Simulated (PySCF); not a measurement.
One formula, CH9ClO2Si3, several structures.

PySCF, B3LYP/def2-SVPD, density fitting, gas phase; each molecule at its own GFN2-xTB geometry, one conformer. Singlet excitations by full TDDFT with frozen cores and triplets by Tamm–Dancoff TDDFT. 

Torsions of the conformers computed, which needn't be the lowest (atom-mapped SMILES):
- `[OH:1][Si@@H:2]([SiH3:3])[CH2:4][O:5][SiH2:6][Cl:7]`: O1–Si2–C4–O5 64°, Si2–C4–O5–Si6 -86°, C4–O5–Si6–Cl7 73°, H–O1–Si2–Si3 -173°
- `[SiH3:1][CH2:2][O:3][SiH2:4][O:5][SiH2:6][Cl:7]`: Si1–C2–O3–Si4 178°, C2–O3–Si4–O5 178°, O3–Si4–O5–Si6 56°, Si4–O5–Si6–Cl7 77°
- `[CH3:1][Si@:2]([SiH3:3])([Cl:4])[O:5][SiH2:6][OH:7]`: C1–Si2–O5–Si6 154°, Si2–O5–Si6–O7 -14°, H–O7–Si6–O5 -41°
- `[SiH3:1][O:2][CH2:3][SiH2:4][O:5][SiH2:6][Cl:7]`: Si1–O2–C3–Si4 -174°, O2–C3–Si4–O5 50°, C3–Si4–O5–Si6 -18°, Si4–O5–Si6–Cl7 63°
- `[SiH3:1][O:2][SiH2:3][O:4][SiH2:5][CH2:6][Cl:7]`: Si1–O2–Si3–O4 5°, O2–Si3–O4–Si5 -4°, Si3–O4–Si5–C6 62°, O4–Si5–C6–Cl7 178°
- `[SiH3:1][O:2][SiH2:3][O:4][CH2:5][SiH2:6][Cl:7]`: Si1–O2–Si3–O4 170°, O2–Si3–O4–C5 54°, Si3–O4–C5–Si6 -50°, O4–C5–Si6–Cl7 -169°
- `[CH3:1][O:2][SiH2:3][O:4][SiH2:5][SiH2:6][Cl:7]`: C1–O2–Si3–O4 -179°, O2–Si3–O4–Si5 4°, Si3–O4–Si5–Si6 -5°, O4–Si5–Si6–Cl7 -178°
- `[CH3:1][O:2][Si@@H:3]([SiH3:4])[O:5][SiH2:6][Cl:7]`: C1–O2–Si3–Si4 -166°, O2–Si3–O5–Si6 -71°, Si3–O5–Si6–Cl7 -29°
- `[CH3:1][O:2][Si@:3]([SiH3:4])([Cl:5])[O:6][SiH3:7]`: C1–O2–Si3–Si4 67°, O2–Si3–O6–Si7 60°
- `[CH3:1][Si@@H:2]([O:3][SiH3:4])[O:5][SiH2:6][Cl:7]`: C1–Si2–O3–Si4 118°, C1–Si2–O5–Si6 -93°, Si2–O5–Si6–Cl7 54°
- `[CH3:1][O:2][Si@@H:3]([O:4][SiH3:5])[SiH2:6][Cl:7]`: C1–O2–Si3–O4 50°, O2–Si3–O4–Si5 76°, O2–Si3–Si6–Cl7 -176°
- `[CH3:1][O:2][Si@H:3]([Cl:4])[O:5][SiH2:6][SiH3:7]`: C1–O2–Si3–Cl4 -54°, O2–Si3–O5–Si6 22°, Si3–O5–Si6–Si7 -27°
- `[OH:1][Si@@H:2]([CH2:3][Cl:4])[O:5][SiH2:6][SiH3:7]`: O1–Si2–C3–Cl4 -57°, O1–Si2–O5–Si6 16°, Si2–O5–Si6–Si7 29°, H–O1–Si2–C3 49°

Reference: `O[Si@@H]([SiH3])CO[SiH2]Cl`, with HOMO energy -7.52 eV, LUMO energy -0.36 eV, lowest singlet excitation 6.20 eV, lowest triplet excitation 5.80 eV, mean polarisability 114.2 au and dipole moment 1.83 D.

Changes against it:

```tsv
molecule	Δ electronic energy (kcal/mol)	Δ HOMO energy (eV)	Δ LUMO energy (eV)	Δ lowest singlet excitation (eV)	Δ lowest triplet excitation (eV)	Δ mean polarisability (au)	Δ dipole moment (D)
[SiH3]O[SiH2]O[SiH2]CCl	-29.8	-0.32	-0.20	+0.13	+0.06	-8.0	-0.17
[SiH3]O[SiH2]OC[SiH2]Cl	-21.6	-0.29	-0.04	+0.37	+0.49	-6.9	-0.24
CO[SiH2]O[SiH2][SiH2]Cl	-24.6	-0.28	-0.48	-0.23	-0.38	-3.6	+1.39
CO[Si@@H]([SiH3])O[SiH2]Cl	-27.5	-0.31	-0.07	+0.27	0.00	-4.1	+0.03
CO[Si@]([SiH3])(Cl)O[SiH3]	-30.8	-0.49	+0.04	+0.61	+0.35	-2.6	-0.73
C[Si@@H](O[SiH3])O[SiH2]Cl	-71.4	-0.63	+0.12	+0.79	+0.99	-10.8	-1.38
CO[Si@@H](O[SiH3])[SiH2]Cl	-22.9	-0.15	-0.32	-0.19	-0.34	-4.0	+0.63
CO[Si@H](Cl)O[SiH2][SiH3]	-29.8	-0.58	-0.22	+0.33	+0.04	-3.8	-0.27
O[Si@@H](CCl)O[SiH2][SiH3]	-10.4	-0.24	-0.41	-0.06	-0.13	-1.0	-1.14
```

Rows whose labels were lost:

| row | Δ electronic energy (kcal/mol) | Δ HOMO energy (eV) | Δ LUMO energy (eV) | Δ lowest singlet excitation (eV) | Δ lowest triplet excitation (eV) | Δ mean polarisability (au) | Δ dipole moment (D) |
| --- | --- | --- | --- | --- | --- | --- | --- |
| P | -19.2 | -0.39 | +0.07 | +0.44 | +0.58 | -8.1 | -0.54 |
| Q | -23.7 | -0.66 | +0.21 | +0.80 | +0.96 | -5.9 | +0.21 |
| R | -53.0 | -0.30 | -0.06 | +0.29 | +0.06 | -3.0 | -0.28 |

Which row belongs to which of `[SiH3]CO[SiH2]O[SiH2]Cl`, `C[Si@]([SiH3])(Cl)O[SiH2]O` and `[SiH3]OC[SiH2]O[SiH2]Cl`?

P = `[SiH3]OC[SiH2]O[SiH2]Cl`, Q = `[SiH3]CO[SiH2]O[SiH2]Cl` and R = `C[Si@]([SiH3])(Cl)O[SiH2]O`. P and Q are told apart most clearly by the dipole moment (-0.54 against +0.21 D); P and R are told apart most clearly by the electronic energy (-19.2 against -53.0 kcal/mol); Q and R are told apart most clearly by the electronic energy (-23.7 against -53.0 kcal/mol); P comes close to the labelled row of `[SiH3]O[SiH2]OC[SiH2]Cl` in every column.

Fit a straight line for the change of the LUMO energy against that of the lowest singlet excitation over the labelled rows, and test it on P, Q and R.

Over the 9 labelled rows the slope is 0.553 eV/eV, the intercept -0.30 eV, r = 0.94 and the standard error 0.073 eV. P: predicted -0.06, computed +0.07 eV; Q: predicted +0.14, computed +0.21 eV; R: predicted -0.14, computed -0.06 eV. The mean miss is 0.091 eV, against 0.25 eV for guessing the labelled rows' mean: the line carries over to these rows.

Run times: 13 timed runs behind this (TDDFT B3LYP/def2-SVPD; inputs of 16 atoms) took 53 s to 1.9 min of wall time each (median 96 s), on one thread of various Arm Neoverse and Intel Xeon processors. The hosts were shared, so the times are rough.
